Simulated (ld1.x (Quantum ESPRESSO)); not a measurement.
## Logarithmic derivatives: Ca, TM

ld1.x (Quantum ESPRESSO) 7.5 input, shortened:

```
&input
   title='Ca', zed=20., rel=1, dft='REVPBE', iswitch=3,
   config='[Ar] 3d0 4s1.5 4p0.5 4f-2'
 /
 &inputp
   pseudotype=2, tm=.true., lloc=2,
   nlcc=.true., rcore=0.75
 /
4
4S  1  0   1.50   0.00  3.20  3.20  0.0
3P  2  1   6.00   0.00  1.30  1.30  0.0
4F  4  3  -2.00   0.50  2.45  2.45  0.0
3D  3  2   0.00   0.00  2.55  2.55  0.0
 &test
   configts(1)='3p6 3d0 4s1.5 4p0.5'
 /
```

Occupied shells without a wave of their own: 4p. They enter only through the test configuration that unscreens the potential, and ld1.x also counts them in the model core charge.

The phase is arctan(r·u′/u) with u = r·R(r), unwrapped; energies in Ry, scanned from -4 to 5 Ry. A pole is an energy at which the radial function vanishes at the test radius. The pseudo phase is shifted by a multiple of π to meet the all-electron one at the reference energy, and phase errors are pseudo minus all-electron; the curves can meet again beyond the range given. Levels narrower than the energy grid can be missing from the lists of poles.

**Question.** For each channel, where are the poles, and over which energies does the pseudopotential scatter like the atom?

**Answer.**

```csv
channel,radius (bohr),reference energy (Ry),"poles, all-electron","poles, pseudo",unbroken range about the reference energy with phases within 0.05 rad,phase error 1 Ry above the reference energy (rad)
s,3.48,-0.30,"-3.50, 0.88","0.79, 3.40",-3.5 to 1.2,-0.019
p,3.48,-2.11,"-2.10, 1.51","-2.10, 1.61",below -0.2,+0.003
d,3.48,-0.18,"-0.01, 2.58","-0.01, 3.06",below 0.6,+0.153
f,3.48,0.50,2.52,2.49,below 3.3,-0.003
```

Note: ghost state, extra bound levels that the all-electron valence spectrum of the same l lacks: s at -61.1 eV. A true bound ghost makes a file unfit for plane-wave use. ld1.x takes every shell without a wave as core, so the model core holds the 4p electrons as well and exchange and correlation see them twice. This cancels in the reference configuration, but the file is broken for other ones, and its errors say nothing about a proper core correction.

Phases in the s channel:

```csv
E (Ry),all-electron,pseudo
-4.00,1.413,-1.726
-3.52,-1.042,-1.739
-3.04,-1.752,-1.755
-2.56,-1.774,-1.777
-2.08,-1.806,-1.808
-1.60,-1.856,-1.859
-1.12,-1.955,-1.958
-0.64,-2.256,-2.259
-0.16,-3.775,-3.777
0.32,-4.519,-4.530
0.80,-4.694,-4.716
1.28,-4.788,-4.842
1.76,-4.878,-5.090
2.24,-5.024,-7.100
2.72,-5.509,-7.702
3.20,-7.129,-7.823
3.68,-7.586,-7.892
4.16,-7.716,-7.959
4.64,-7.780,-8.060
```

The calculation behind this took 1.9 s (wall time) on one thread (processor not recorded).
